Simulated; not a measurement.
Basis sets compared for Ni(dadMe)Me2 (C6H14N2Ni). Charge 0, multiplicity 1. Geometry PBE-D4/def2-SVP. The program on 4 threads of Intel Xeon 6975P-C on a shared host; times are rough, and most runs start from earlier orbitals.

Cartesian coordinates in Å:
```
Ni -0.138 -0.051 -0.574
N 0.663 -1.118 0.843
C 0.987 -2.529 0.794
C 0.740 -0.496 2.000
C 0.353 0.888 1.973
N -0.146 1.304 0.830
C -0.489 2.703 0.686
H 0.108 -3.099 0.429
H 1.296 -2.931 1.783
H 1.798 -2.705 0.058
H 1.068 -1.002 2.928
H 0.478 1.555 2.846
H -0.371 3.271 1.634
H 0.157 3.163 -0.091
H -1.531 2.805 0.323
C -1.270 0.934 -1.773
H -2.125 1.319 -1.174
H -1.674 0.378 -2.642
H -0.695 1.803 -2.167
C 0.149 -1.334 -1.975
H 1.160 -1.776 -1.833
H 0.088 -0.933 -3.005
H -0.606 -2.149 -1.892
```

The restricted singlet is unstable towards broken spin symmetry in Hartree–Fock (as tested in another run); at PBE-D4/def2-SVP, PBE-D4/def2-TZVP, PBE0-D4/def2-SVP, PBE0-D4/def2-TZVP this wasn't settled.

Binding counts from free atoms (Ni triplet, N quartet, C triplet, H doublet) in the same basis, without a counterpoise term.

```tsv
level	functions	energy (Eh)	HOMO (eV)	LUMO (eV)	binding per atom (eV)	wall time
PBE-D4/def2-SVP	213	-1853.7708	-3.83	-3.15	4.21	3.4 s
PBE0-D4/def2-SVP	213	-1853.7630	-5.54	-2.53	4.06	6 s
```

(1) Estimate the rows for PBE-D4/def2-TZVP (with forces), PBE0-D4/def2-TZVP.

Answers

(1) 
| level | functions | energy (Eh) | HOMO (eV) | LUMO (eV) | binding per atom (eV) | wall time |
| --- | --- | --- | --- | --- | --- | --- |
| PBE-D4/def2-TZVP (with forces) | 377 | -1854.3680 | -4.13 | -3.34 | 4.13 | 7 s |
| PBE0-D4/def2-TZVP | 377 | -1854.3467 | -5.71 | -2.69 | 3.99 | 11 s |
